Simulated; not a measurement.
Results at the PBE0-D4/def2-TZVP geometry: LUMO energy (PBE0/def2-TZVPP) -0.59 eV; size of the dipole moment (ωB97M-V/def2-TZVPP) 2.14 D; HOMO energy (ωB97M-V/def2-TZVPP) -9.65 eV.

Each molecule was computed in one conformer, which needn't be the lowest.

Problem. Which molecule gave them?
A. `[CH3][AlH][GeH2][CH3]`
B. `[AlH2][NH]CS`
C. `CC1(Cl)C[SiH2]1`
D. `[CH3][GeH2][CH2][AlH2]`

Solution. D. The others give `[AlH2][NH]CS`: -0.93, 1.72, -9.04; `[CH3][AlH][GeH2][CH3]`: -1.57, 1.33, -9.06; `CC1(Cl)C[SiH2]1`: -0.19, 1.97, -9.01.

Wall-clock time of a run on species here: PBE0-D4/def2-TZVP vibrational analysis, 2.2 min. It ran on 2 threads of AMD EPYC 9R14. Shared host; development build.
